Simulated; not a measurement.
The numbers below are computed, except where a source is named.
All-electron atom: Lu II in [Xe] 4f14 6s2.

Level of theory: Dirac Kohn-Sham, BLYP, spin-unpolarised, spherical densities, finite nucleus; Fermi nuclear charge, rms radius 5.37 fm (a radial shooting solver on a logarithmic mesh with Libxc functionals).

Energy parts (hartree):
| part | energy |
|---|---|
| total | -14579.9210 |
| kinetic | 16247.6056 |
| electron-nucleus | -36230.1791 |
| Hartree | 5705.4200 |
| exchange-correlation | -302.7675 |

Orbitals (lengths in bohr, moments of r in powers of bohr; r(90%) holds 90 % of the orbital's charge):
| orbital | occ. | eigenvalue (hartree) | r(90%) | <1/r> |
|---|---|---|---|---|
| 1s1/2 | 2 | -2321.048 | 0.0351 | 82.18 |
| 2s1/2 | 2 | -395.1396 | 0.127 | 19.88 |
| 2p1/2 | 2 | -377.2427 | 0.112 | 19.86 |
| 2p3/2 | 4 | -336.1627 | 0.122 | 16.96 |
| 3s1/2 | 2 | -89.77957 | 0.312 | 7.291 |
| 3p1/2 | 2 | -81.84588 | 0.304 | 7.208 |
| 3p3/2 | 4 | -73.08452 | 0.324 | 6.463 |
| 3d3/2 | 4 | -59.58814 | 0.296 | 6.353 |
| 3d5/2 | 6 | -57.67500 | 0.301 | 6.174 |
| 4s1/2 | 2 | -18.11711 | 0.687 | 3.054 |
| 4p1/2 | 2 | -14.88472 | 0.706 | 2.944 |
| 4p3/2 | 4 | -12.88996 | 0.754 | 2.684 |
| 4d3/2 | 4 | -7.56987 | 0.814 | 2.462 |
| 4d5/2 | 6 | -7.20580 | 0.831 | 2.399 |
| 4f5/2 | 6 | -0.69990 | 1.23 | 1.846 |
| 4f7/2 | 8 | -0.64387 | 1.26 | 1.814 |
| 5s1/2 | 2 | -2.55727 | 1.69 | 1.144 |
| 5p1/2 | 2 | -1.66076 | 1.93 | 1.010 |
| 5p3/2 | 4 | -1.40469 | 2.10 | 0.9186 |
| 6s1/2 | 2 | -0.40341 | 4.74 | 0.3876 |

The highest occupied level is 6s1/2 at -10.977 eV. Summed over all electrons, <r^2> = 56.49 bohr^2, which gives a Langevin (diamagnetic) susceptibility term of -44.7 x 10^-6 cm^3/mol. For comparison, the ionisation energy in NIST's Atomic Spectra Database is 14.13 eV (semi-empirical). In exact Kohn-Sham theory the highest level is minus the ionisation energy, but local and semilocal functionals leave it too shallow, through self-interaction and a potential that decays too fast; potentials with the right tail come closer.

Run time: the run behind this took 0.18 s of wall time on one thread of Arm Neoverse V1. The host was shared, so the time is rough.
